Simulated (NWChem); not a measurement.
# C₂H₄AgCl; SMILES of its parts C=C.[Cl][Ag]

```xyz
8

Ag     0.0000     0.0000     0.0541
Cl     0.0000     0.0000    -2.2294
C      0.0000     0.6904     2.1855
C      0.0000    -0.6904     2.1855
H     -0.9378     1.2620     2.2823
H      0.9378     1.2620     2.2823
H      0.9378    -1.2620     2.2823
H     -0.9378    -1.2620     2.2823
```
Atoms are numbered in this order, from 1.

Results from NWChem. All runs use the structure optimised with PBE-D3(BJ)/def2-SVP (def2 core potentials past Kr).

Problem. Estimate the computed values for PBE0/STO-3G (all-electron, non-relativistic). Quantities: highest occupied level (eV); orbital gap (eV); dipole (D).

Solution. 
```json
{
  "highest occupied level (eV)": "-3.59",
  "orbital gap (eV)": "4.25",
  "dipole (D)": "4.62"
}
```
